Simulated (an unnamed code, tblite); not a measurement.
Spin states of trans-W(py)2(CO)4 (C14H10N2O4W), formally d⁶, each relaxed with r2SCAN-D4/def2-SVP in the unnamed code. Electronic energies in the gas phase.

In the def2 sets W takes a core potential; there is no spin–orbit coupling. The xTB rows come from tblite. LC-ωPBE has ω = 0.4 bohr⁻¹. Correlated methods freeze 20 core orbitals; core or outer-core shells of W are correlated, in sets that lack core-valence functions. The rows differ in basis, and correlated rows in double-zeta sets carry the largest basis error. Single mean-field runs in def2-TZVP are fitted with def2-universal-jkfit. HOMO above LUMO, or a gap near zero within one spin, warns that the state may not be the lowest or that an electron is smeared out. The name describes the singlet; other states may take another shape.

Singlet geometry:

| atom | x (Å) | y (Å) | z (Å) |
| --- | --- | --- | --- |
| W1 | 0.001 | 0.001 | 0.000 |
| N2 | 0.614 | -1.651 | -1.365 |
| C3 | 0.357 | -1.603 | -2.695 |
| C4 | 0.724 | -2.614 | -3.578 |
| C5 | 1.389 | -3.742 | -3.092 |
| C6 | 1.657 | -3.800 | -1.723 |
| C7 | 1.260 | -2.749 | -0.903 |
| H8 | -0.164 | -0.710 | -3.046 |
| H9 | 0.483 | -2.505 | -4.638 |
| H10 | 1.689 | -4.552 | -3.762 |
| H11 | 2.174 | -4.654 | -1.278 |
| H12 | 1.456 | -2.767 | 0.172 |
| N13 | -0.614 | 1.652 | 1.365 |
| C14 | 0.209 | 2.696 | 1.628 |
| C15 | -0.138 | 3.744 | 2.474 |
| C16 | -1.390 | 3.741 | 3.093 |
| C17 | -2.245 | 2.669 | 2.828 |
| C18 | -1.826 | 1.657 | 1.970 |
| H19 | 1.181 | 2.672 | 1.130 |
| H20 | 0.578 | 4.553 | 2.639 |
| H21 | -1.691 | 4.551 | 3.763 |
| H22 | -3.238 | 2.604 | 3.279 |
| H23 | -2.473 | 0.806 | 1.744 |
| C24 | -0.905 | 1.183 | -1.397 |
| O25 | -1.449 | 1.955 | -2.074 |
| C26 | 0.757 | -0.782 | 1.728 |
| O27 | 1.133 | -1.098 | 2.780 |
| C28 | 1.835 | 0.739 | -0.511 |
| O29 | 2.893 | 1.030 | -0.890 |
| C30 | -1.685 | -1.139 | 0.179 |
| O31 | -2.573 | -1.887 | 0.181 |

Triplet geometry:

```tsv
atom	x (Å)	y (Å)	z (Å)
W1	-0.106	-0.131	0.013
N2	-0.434	0.268	-2.174
C3	-1.299	-0.485	-2.893
C4	-1.539	-0.275	-4.247
C5	-0.865	0.752	-4.912
C6	0.030	1.530	-4.175
C7	0.215	1.261	-2.823
H8	-1.809	-1.282	-2.345
H9	-2.252	-0.920	-4.766
H10	-1.033	0.940	-5.975
H11	0.588	2.348	-4.636
H12	0.907	1.855	-2.219
N13	0.425	-0.273	2.147
C14	-0.274	0.405	3.106
C15	0.004	0.307	4.459
C16	1.050	-0.522	4.896
C17	1.760	-1.238	3.921
C18	1.427	-1.094	2.584
H19	-1.075	1.052	2.743
H20	-0.601	0.881	5.166
H21	1.304	-0.603	5.956
H22	2.576	-1.913	4.192
H23	1.972	-1.634	1.808
C24	-1.384	-1.767	0.119
O25	-2.098	-2.687	0.184
C26	1.244	1.472	0.223
O27	1.998	2.325	0.459
C28	-1.684	1.122	0.336
O29	-2.598	1.833	0.440
C30	1.371	-1.403	-0.587
O31	2.183	-2.125	-1.000
```

Run but left out: HF/def2-SVP, MP2/def2-SVP (singlet: restricted singlet, unstable towards broken spin symmetry).

Only these spin states were relaxed. A quintet, which d6 allows, wasn't run and may lie lower.

```csv
level,triplet − singlet (kcal/mol),lowest of these,remarks
GFN1-xTB,52.1,singlet,–
GFN2-xTB,42.1,singlet,–
revPBE-D4/def2-TZVP,43.2,singlet,"gap within one spin near zero (triplet), restricted SCF unstable in HF (singlet)"
r2SCAN-D4/def2-TZVP,42.0,singlet,restricted SCF unstable in HF (singlet)
PBE0-D4/def2-TZVP,42.3,singlet,restricted SCF unstable in HF (singlet)
LC-ωPBE/def2-TZVP,36.1,singlet,restricted SCF unstable in HF (singlet)
ωB97X-V/def2-TZVP,40.0,singlet,restricted SCF unstable in HF (singlet)
RPA@PBE/def2-SVP,45.6,singlet,–
```

| state | donor atoms | mean metal–ligand distance (Å) | range (Å) | Mulliken spin on the metal (PBE0) |
| --- | --- | --- | --- | --- |
| singlet | 6 | 2.105 | 2.04–2.23 | 0 |
| triplet | 6 | 2.119 | 2.04–2.25 | 1.06 |

⟨S²⟩ at PBE0-D4/def2-SVP: singlet 0.00 (pure 0.00).

The xTB methods have no spin-polarisation term.

Run times behind this (inputs of 31 atoms), wall time, on AMD EPYC 7R13: PBE0-D4/def2-TZVP single point in the unnamed code (2 runs), 4.8 to 7 s each on one NVIDIA H100 GPU, with 2 threads; r2SCAN-D4/def2-TZVP single point in the unnamed code (2 runs), 4.5 to 9.5 s each on one NVIDIA H100 GPU, with 2 threads; revPBE-D4/def2-TZVP single point in the unnamed code (2 runs), 4.9 to 12 s each on one NVIDIA H100 GPU, with 2 threads; wB97X-V/def2-TZVP single point in the unnamed code (2 runs), 7 to 19 s each on one NVIDIA H100 GPU, with 2 threads; r2SCAN-D4/def2-SVP relaxation in the unnamed code (2 runs), 53 to 94 s each on one NVIDIA H100 GPU, with 2 threads. Each time covers all that its run computed. The hosts and some GPUs were shared, and the unnamed code was a development build.
